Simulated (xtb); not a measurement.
The aim was a calculation of C$_{3}$H$_{9}$O$_{4}$Si, charge -1, singlet, at a GFN2-xTB geometry (a state made from the parent by changing its charge), atoms displaced at random by about 0.06 Å a coordinate with GFN2-xTB in xtb.

Input for xtb:
```
$ xtb mol.xyz --gfn 2 --chrg -1 --uhf 0 --opt --iterations 3 --json

# file mol.xyz
17

C     -0.34588734     2.27647530     0.24428519
O     -0.11065726     1.30218979    -0.57214401
Si    -0.02579479    -0.35788467    -0.24163238
O      0.14276433    -1.26330892    -1.46045769
O     -1.19749178    -0.70385125     0.75688113
C     -2.50598947    -0.73208516     0.16875572
O      1.21756958    -0.32972397     0.92581757
C      2.56785638    -0.16852875     0.49521501
H     -0.34373156     3.23448452    -0.16491198
H     -1.19147221     2.09951674     0.95067562
H      0.50881428     2.35856253     1.00550287
H     -2.80504809     0.09815561    -0.45645693
H     -2.31528397    -1.62204710    -0.56663345
H     -3.29916210    -1.03003272     0.72503409
H      3.23413420    -0.36603150     1.18268352
H      2.75368055     0.74475524     0.01465525
H      2.73623662    -0.93847894    -0.33685733
```

Output, abridged:

```
          :  Broyden damping             0.4000000          :
          :  net charge                         -1          :
          :  unpaired electrons                  0          :
          ...................................................

 iter      E             dE          RMSdq      gap      omega  full diag
   1    -29.4714596 -0.294715E+02  0.844E+00    9.43       0.0  T
   2    -29.6066069 -0.135147E+00  0.631E+00    8.15       1.0  T
   3    -29.6094630 -0.285611E-02  0.327E+00    8.40       1.0  T

   *** convergence criteria cannot be satisfied within 3 iterations ***

         #    Occupation            Energy/Eh            Energy/eV
      -------------------------------------------------------------
         1        2.0000           -0.5902661             -16.0620
       ...           ...                  ...                  ...
        19        2.0000           -0.2648769              -7.2077
        20        2.0000           -0.2381329              -6.4799
        21        2.0000           -0.2351792              -6.3996
        22        2.0000           -0.2262377              -6.1562
        23        2.0000           -0.2198244              -5.9817
ERROR STOP

Error termination. Backtrace:
        24        2.0000           -0.2041686              -5.5557
        25        2.0000           -0.2033333              -5.5330 (HOMO)
        26                          0.1054596               2.8697 (LUMO)
        27                          0.1632688               4.4428
        28                          0.1882832               5.1234
        29                          0.1998778               5.4390
        30                          0.2217645               6.0345
       ...                                ...                  ...
        46                          1.2361594              33.6376
      -------------------------------------------------------------
                  HL-Gap            0.3087929 Eh            8.4027 eV
             Fermi-level           -0.0489369 Eh           -1.3316 eV

########################################################################
[ERROR] Program stopped due to fatal error
-3- Single point calculation terminated
-2- xtb_calculator_singlepoint: Electronic structure method terminated
-1- scf: Self consistent charge iterator did not converge
########################################################################

abnormal termination of xtb
```

Q: Diagnose this run.

A: --iterations 3 is too few SCF cycles. The run doesn't converge: `-1- scf: Self consistent charge iterator did not converge`. Mend: leave the default.
```diff
-$ xtb mol.xyz --gfn 2 --chrg -1 --uhf 0 --opt --iterations 3 --json
+$ xtb mol.xyz --gfn 2 --chrg -1 --uhf 0 --opt --json
```
The mended run converges to -29.39220 Eh.
